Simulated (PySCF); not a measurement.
Isomers of C6H11O2P.

All values: PBE0/pcSseg-1 (PySCF) at GFN2-xTB geometries, gas phase, one conformer each.

Question: Rank by the highest Hirshfeld charge on any atom, lowest value first.
A. `[CH3:1][P@@:2](=[O:3])([OH:4])[C:5]1=[CH:6][CH2:7][CH2:8][CH2:9]1` with C1–P2–O4–H -136°, C1–P2–C5–C6 -89°, C5–C6–C7–C8 -10°, C6–C7–C8–C9 16°, C7–C8–C9–C5 -16°, P2–C5–C9–C8 -171°
B. `[CH3:1][O:2][CH:3]=[C:4]=[P:5][CH2:6][CH2:7][O:8][CH3:9]` with C1–O2–C3–C4 178°, C4–P5–C6–C7 170°, P5–C6–C7–O8 41°, C6–C7–O8–C9 -172°
C. `[O:1]=[P@@H:2]([CH2:3][OH:4])[C:5]1=[CH:6][CH2:7][CH2:8][CH2:9]1` with O1–P2–C3–O4 -48°, P2–C3–O4–H 44°, O1–P2–C5–C6 150°, C5–C6–C7–C8 11°, C6–C7–C8–C9 -17°, C7–C8–C9–C5 17°, P2–C5–C9–C8 169°
D. `[CH3:1][P:2]1(=[O:3])[CH2:4][CH2:5][C:6](=[O:7])[CH2:8][CH2:9]1` with C1–P2–C4–C5 -170°, P2–C4–C5–C6 63°, C4–C5–C6–O7 111°, C5–C6–C8–C9 67°
E. `[CH3:1][C:2](=[O:3])[CH2:4][P@@:5]1(=[O:6])[CH2:7][C@H:8]1[CH3:9]` with C1–C2–C4–P5 -87°, C2–C4–P5–O6 68°
F. `[CH:1]#[C:2][P@:3](=[O:4])([OH:5])[C:6]([CH3:7])([CH3:8])[CH3:9]` with C2–P3–O5–H 112°

Answer: B (+0.107 e), C (+0.399 e), E (+0.411 e), D (+0.436 e), A (+0.475 e), F (+0.488 e).

Question: Rank by the highest IAO charge on any atom, highest value first.
A. `[CH3:1][O:2][CH2:3][P:4]1[C:5]([CH3:6])=[C:7]1[O:8][CH3:9]` with C1–O2–C3–P4 175°, O2–C3–P4–C5 104°, C5–C7–O8–C9 178°
B. `[CH3:1][C:2](=[O:3])[CH2:4][P@@:5]1(=[O:6])[CH2:7][C@H:8]1[CH3:9]` with C1–C2–C4–P5 -87°, C2–C4–P5–O6 68°
C. `[CH3:1][O:2][CH:3]=[C:4]=[P:5][CH2:6][CH2:7][O:8][CH3:9]` with C1–O2–C3–C4 178°, C4–P5–C6–C7 170°, P5–C6–C7–O8 41°, C6–C7–O8–C9 -172°
D. `[CH3:1][C:2](=[O:3])[CH2:4][P:5]1(=[O:6])[CH2:7][CH2:8][CH2:9]1` with C1–C2–C4–P5 -92°, C2–C4–P5–O6 65°, C4–P5–C7–C8 91°, P5–C7–C8–C9 16°, C7–C8–C9–P5 -16°, C4–P5–C9–C8 -92°
E. `[O:1]=[P:2]([OH:3])([CH:4]1[CH2:5][CH2:6]1)[CH:7]1[CH2:8][CH2:9]1` with O1–P2–O3–H -7°, O1–P2–C4–C5 -40°, O1–P2–C7–C8 -31°
F. `[O:1]=[P@@H:2]([CH2:3][OH:4])[C:5]1=[CH:6][CH2:7][CH2:8][CH2:9]1` with O1–P2–C3–O4 -48°, P2–C3–O4–H 44°, O1–P2–C5–C6 150°, C5–C6–C7–C8 11°, C6–C7–C8–C9 -17°, C7–C8–C9–C5 17°, P2–C5–C9–C8 169°

Answer: E (+1.696 e), D (+1.500 e), B (+1.454 e), F (+1.387 e), C (+0.420 e), A (+0.378 e).

Question: Rank by HOMO energy, lowest first.
A. `[CH3:1][C:2](=[O:3])[CH2:4][P@@:5]1(=[O:6])[CH2:7][C@H:8]1[CH3:9]` with C1–C2–C4–P5 -87°, C2–C4–P5–O6 68°
B. `[CH3:1][O:2][CH2:3][P:4]1[C:5]([CH3:6])=[C:7]1[O:8][CH3:9]` with C1–O2–C3–P4 175°, O2–C3–P4–C5 104°, C5–C7–O8–C9 178°
C. `[CH3:1][O:2][C:3]1=[CH:4][CH2:5][P:6]([CH2:7][OH:8])[CH2:9]1` with C1–O2–C3–C4 1°, C5–P6–C7–O8 163°, P6–C7–O8–H 61°, C3–C4–C5–P6 -12°, C4–C5–P6–C7 -81°, C5–P6–C9–C3 -15°, O2–C3–C9–P6 -170°
D. `[O:1]=[P@@H:2]([CH2:3][OH:4])[C:5]1=[CH:6][CH2:7][CH2:8][CH2:9]1` with O1–P2–C3–O4 -48°, P2–C3–O4–H 44°, O1–P2–C5–C6 150°, C5–C6–C7–C8 11°, C6–C7–C8–C9 -17°, C7–C8–C9–C5 17°, P2–C5–C9–C8 169°
E. `[CH3:1][O:2][CH:3]=[C:4]=[P:5][CH2:6][CH2:7][O:8][CH3:9]` with C1–O2–C3–C4 178°, C4–P5–C6–C7 170°, P5–C6–C7–O8 41°, C6–C7–O8–C9 -172°
F. `[CH:1]#[C:2][CH2:3][P@@:4](=[O:5])([OH:6])[CH2:7][CH2:8][CH3:9]` with C2–C3–P4–O5 -176°, C3–P4–O6–H -118°, C3–P4–C7–C8 179°, P4–C7–C8–C9 -177°

Answer: F (-7.57 eV), D (-7.31 eV), A (-7.12 eV), C (-6.45 eV), E (-6.07 eV), B (-5.90 eV).

All values together:

```
                   SMILES  μ (D)  HOMO (eV)  LUMO (eV)  lowest IAO charge (e)  highest IAO charge (e)  lowest Hirshfeld charge (e)  highest Hirshfeld charge (e)
     C=CC[P@](=O)(O)C1CC1   2.36      -7.36       0.12             -0.922 (O)              +1.702 (P)                   -0.395 (O)                    +0.481 (P)
              COC=C=PCCOC   1.52      -6.07      -1.25             -0.437 (C)              +0.420 (P)                   -0.136 (C)                    +0.107 (P)
           COCP1C(C)=C1OC   1.72      -5.90       0.47             -0.429 (C)              +0.378 (P)                   -0.133 (O)                    +0.074 (P)
        CP1(=O)CCC(=O)CC1   3.00      -7.30      -0.70             -0.933 (O)              +1.523 (P)                   -0.405 (O)                    +0.436 (P)
CC(=O)C[P@@]1(=O)C[C@H]1C   2.95      -7.12      -0.88             -0.891 (O)              +1.454 (P)                   -0.382 (O)                    +0.411 (P)
       O=P(O)(C1CC1)C1CC1   2.42      -7.81       1.09             -0.924 (O)              +1.696 (P)                   -0.395 (O)                    +0.482 (P)
    C[P@@](=O)(O)C1=CCCC1   3.07      -7.39      -0.32             -0.923 (O)              +1.708 (P)                   -0.412 (O)                    +0.475 (P)
      C#CC[P@@](=O)(O)CCC   2.05      -7.57       0.74             -0.918 (O)              +1.704 (P)                   -0.405 (O)                    +0.489 (P)
   C#C[P@](=O)(O)C(C)(C)C   2.66      -8.06      -0.28             -0.899 (O)              +1.703 (P)                   -0.388 (O)                    +0.488 (P)
     O=[P@@H](CO)C1=CCCC1   4.47      -7.31      -0.71             -0.931 (O)              +1.387 (P)                   -0.402 (O)                    +0.399 (P)
           COC1=CCP(CO)C1   1.99      -6.45       0.70             -0.539 (O)              +0.440 (P)                   -0.227 (O)                    +0.161 (H)
        CC(=O)CP1(=O)CCC1   3.34      -7.41      -0.73             -0.895 (O)              +1.500 (P)                   -0.386 (O)                    +0.440 (P)
```

Conformers: `[CH2:1]=[CH:2][CH2:3][P@:4](=[O:5])([OH:6])[CH:7]1[CH2:8][CH2:9]1` with C1–C2–C3–P4 108°, C2–C3–P4–O5 51°, C3–P4–O6–H 122°, C3–P4–C7–C8 -86°; `[CH3:1][O:2][CH:3]=[C:4]=[P:5][CH2:6][CH2:7][O:8][CH3:9]` with C1–O2–C3–C4 178°, C4–P5–C6–C7 170°, P5–C6–C7–O8 41°, C6–C7–O8–C9 -172°; `[CH3:1][O:2][CH2:3][P:4]1[C:5]([CH3:6])=[C:7]1[O:8][CH3:9]` with C1–O2–C3–P4 175°, O2–C3–P4–C5 104°, C5–C7–O8–C9 178°; `[CH3:1][P:2]1(=[O:3])[CH2:4][CH2:5][C:6](=[O:7])[CH2:8][CH2:9]1` with C1–P2–C4–C5 -170°, P2–C4–C5–C6 63°, C4–C5–C6–O7 111°, C5–C6–C8–C9 67°; `[CH3:1][C:2](=[O:3])[CH2:4][P@@:5]1(=[O:6])[CH2:7][C@H:8]1[CH3:9]` with C1–C2–C4–P5 -87°, C2–C4–P5–O6 68°; `[O:1]=[P:2]([OH:3])([CH:4]1[CH2:5][CH2:6]1)[CH:7]1[CH2:8][CH2:9]1` with O1–P2–O3–H -7°, O1–P2–C4–C5 -40°, O1–P2–C7–C8 -31°; `[CH3:1][P@@:2](=[O:3])([OH:4])[C:5]1=[CH:6][CH2:7][CH2:8][CH2:9]1` with C1–P2–O4–H -136°, C1–P2–C5–C6 -89°, C5–C6–C7–C8 -10°, C6–C7–C8–C9 16°, C7–C8–C9–C5 -16°, P2–C5–C9–C8 -171°; `[CH:1]#[C:2][CH2:3][P@@:4](=[O:5])([OH:6])[CH2:7][CH2:8][CH3:9]` with C2–C3–P4–O5 -176°, C3–P4–O6–H -118°, C3–P4–C7–C8 179°, P4–C7–C8–C9 -177°; `[CH:1]#[C:2][P@:3](=[O:4])([OH:5])[C:6]([CH3:7])([CH3:8])[CH3:9]` with C2–P3–O5–H 112°; `[O:1]=[P@@H:2]([CH2:3][OH:4])[C:5]1=[CH:6][CH2:7][CH2:8][CH2:9]1` with O1–P2–C3–O4 -48°, P2–C3–O4–H 44°, O1–P2–C5–C6 150°, C5–C6–C7–C8 11°, C6–C7–C8–C9 -17°, C7–C8–C9–C5 17°, P2–C5–C9–C8 169°; `[CH3:1][O:2][C:3]1=[CH:4][CH2:5][P:6]([CH2:7][OH:8])[CH2:9]1` with C1–O2–C3–C4 1°, C5–P6–C7–O8 163°, P6–C7–O8–H 61°, C3–C4–C5–P6 -12°, C4–C5–P6–C7 -81°, C5–P6–C9–C3 -15°, O2–C3–C9–P6 -170°; `[CH3:1][C:2](=[O:3])[CH2:4][P:5]1(=[O:6])[CH2:7][CH2:8][CH2:9]1` with C1–C2–C4–P5 -92°, C2–C4–P5–O6 65°, C4–P5–C7–C8 91°, P5–C7–C8–C9 16°, C7–C8–C9–P5 -16°, C4–P5–C9–C8 -92°.

Run times: 12 timed runs behind this (PBE0/pcSseg-1 NMR shielding; inputs of 20 atoms) needed 39 s to 2.5 min of wall time each (median 70 s), on one thread of Arm Neoverse V1 or Arm Neoverse V2 (where recorded). Some hosts were shared with other jobs.
